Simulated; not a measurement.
Ca X, configuration [Ne] 3s1 (the NIST ground configuration). Calculated with a radial shooting solver on a logarithmic mesh with Libxc functionals: Dirac Kohn-Sham, LDA (Slater exchange, Perdew-Wang correlation), spin-unpolarised, spherical densities, finite nucleus; Fermi nuclear charge, rms radius 3.4776 fm.

Normalised radial functions P(r) = r R(r) (large component), r in bohr:

r          1s1/2   2p1/2    3p1/2
0.006225  0.9796  0.0108   0.0049
0.007788  1.1851  0.0163   0.0073
0.009822  1.4316  0.0248   0.0112
0.01229   1.7011  0.0372   0.0167
0.0155    2.0075  0.0564   0.0254
0.01939   2.3190  0.0840   0.0378
0.02426   2.6278  0.1241   0.0558
0.03059   2.9160  0.1839   0.0826
0.03827   3.1272  0.2653   0.1189
0.04826   3.2315  0.3810   0.1704
0.06038   3.1803  0.5291   0.2355
0.07614   2.9413  0.7231   0.3196
0.09526   2.5329  0.9462   0.4133
0.1201    1.9719  1.1991   0.5131
0.1503    1.3808  1.4353   0.5928
0.188     0.8407  1.6210   0.6278
0.2371    0.4187  1.7076   0.5795
0.2967    0.1716  1.6479   0.4179
0.3741    0.0513  1.4271   0.1176
0.4681    0.0114  1.0958  -0.2744
0.5903    0.0015  0.7108  -0.7027
0.7385    0.0001  0.3872  -1.0154
0.9314    0.0000  0.1616  -1.1137
1.165     0.0000  0.0517  -0.9543
1.458     0.0000  0.0115  -0.6327
1.838     0.0000  0.0015  -0.3019
2.3       0.0000  0.0001  -0.1027
2.9       0.0000  0.0000  -0.0212

1s1/2: eigenvalue -4143.7 eV, 0 radial nodes, <r> = 0.0770 bohr, 90 % of the charge inside 0.137 bohr. 2p1/2: eigenvalue -530.87 eV, 0 radial nodes, <r> = 0.321 bohr, 90 % of the charge inside 0.529 bohr. 3p1/2 (empty): eigenvalue -179.85 eV, 1 radial node at r = 0.402 bohr, <r> = 0.985 bohr, 90 % of the charge inside 1.46 bohr.

Time and hardware: the run behind this took 0.04 s on one thread (processor not recorded).
